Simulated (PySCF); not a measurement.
Screening by computed properties: pick the candidate that meets the target.

Each SMILES stands for a single optimised conformer of the isolated species, non-relativistic unless stated. Electronic properties by PySCF.

Dipoles, sizes and rotational constants follow the conformer. The torsions of the flexible species, by atom-mapped SMILES:
- `[CH3:1][CH2:2][CH2:3][P+:4]([CH3:5])([CH3:6])[CH2:7][OH:8]`: C1–C2–C3–P4 -179°, C2–C3–P4–C5 67°, C3–P4–C7–O8 180°, H–O8–C7–P4 180°
- `[CH3:1][S:2][CH2:3][P@@H+:4]([CH3:5])[c:6]1[cH:7][cH:8][cH:9][o:10]1`: C1–S2–C3–P4 -92°, S2–C3–P4–C5 175°, C3–P4–C6–C7 73°
- `[NH2:1][c:2]1[cH:3][cH:4][cH:5][c:6]2[c:7]1[CH:8]=[CH:9][SiH2:10]2`: H–N1–C2–C3 20°, H–N1–C2–C3 160°
- `[CH2:1]=[CH:2][C@H:3]([O:4][SiH2:5][C:6]#[N:7])[C:8]([CH3:9])=[O:10]`: C1–C2–C3–O4 -134°, C2–C3–O4–Si5 -104°, C3–O4–Si5–C6 -72°, C2–C3–C8–C9 -75°
- `[CH3:1][CH2:2][C:3]([CH3:4])([CH3:5])[C:6]1=[N:7][CH2:8]1`: C1–C2–C3–C4 -59°, C2–C3–C6–N7 -126°
- `[CH3:1][O:2][C@@H:3]1[C@H:4]([Cl:5])[C@@H:6]1[O:7][SiH2:8][OH:9]`: C1–O2–C3–C4 -82°, C4–C6–O7–Si8 -139°, C6–O7–Si8–O9 48°, H–O9–Si8–O7 18°
- `[F:1][CH:2]([F:3])[CH:4]1[SiH2:5][CH2:6][SiH2:7]1`: F1–C2–C4–Si5 52°

Question: Wanted: HOMO–LUMO gap between 6 eV and 8 eV (PBE0/pcSseg-1) and smallest rotational constant above 0.8 GHz (GFN2-xTB), at GFN2-xTB geometries. Which candidate meets both?
A. `CCC(C)(C)C1=NC1`
B. `Nc1cccc2c1C=C[SiH2]2`
C. `CCC[P+](C)(C)CO`
D. `CSC[P@@H+](C)c1ccco1`
E. `C=C[C@H](O[SiH2]C#N)C(C)=O`

Answer: A. Computed values:
```
                   species  HOMO–LUMO gap  smallest rotational constant
      Nc1cccc2c1C=C[SiH2]2        4.54 eV                     0.707 GHz
      CSC[P@@H+](C)c1ccco1        5.80 eV                     0.510 GHz
C=C[C@H](O[SiH2]C#N)C(C)=O        6.28 eV                     0.624 GHz
           CCC(C)(C)C1=NC1        7.38 eV                     1.479 GHz
           CCC[P+](C)(C)CO        9.40 eV                     0.826 GHz
```

Question: Wanted: HOMO energy below -7.7 eV (PBE0/pcSseg-1) and dipole moment below 2.6 D (PBE0/pcSseg-1), at GFN2-xTB geometries. Which candidate meets both?
A. `Nc1cccc2c1C=C[SiH2]2`
B. `CCC(C)(C)C1=NC1`
C. `C=C[C@H](O[SiH2]C#N)C(C)=O`
D. `FC(F)C1[SiH2]C[SiH2]1`
E. `CO[C@@H]1[C@H](Cl)[C@@H]1O[SiH2]O`

Answer: D. Computed values:
| species | HOMO energy | dipole moment |
| --- | --- | --- |
| FC(F)C1[SiH2]C[SiH2]1 | -8.21 eV | 2.23 D |
| C=C[C@H](O[SiH2]C#N)C(C)=O | -7.96 eV | 6.35 D |
| CO[C@@H]1[C@H](Cl)[C@@H]1O[SiH2]O | -7.48 eV | 3.66 D |
| CCC(C)(C)C1=NC1 | -7.33 eV | 2.94 D |
| Nc1cccc2c1C=C[SiH2]2 | -5.80 eV | 1.96 D |

Time and hardware: 7 timed runs behind this (PBE0/pcSseg-1 NMR shielding; inputs of 15 to 24 atoms) needed 17 s to 1.8 min of wall time each (median 50 s), on one thread of various Arm Neoverse and Intel Xeon processors. The hosts were shared, so the times are rough.
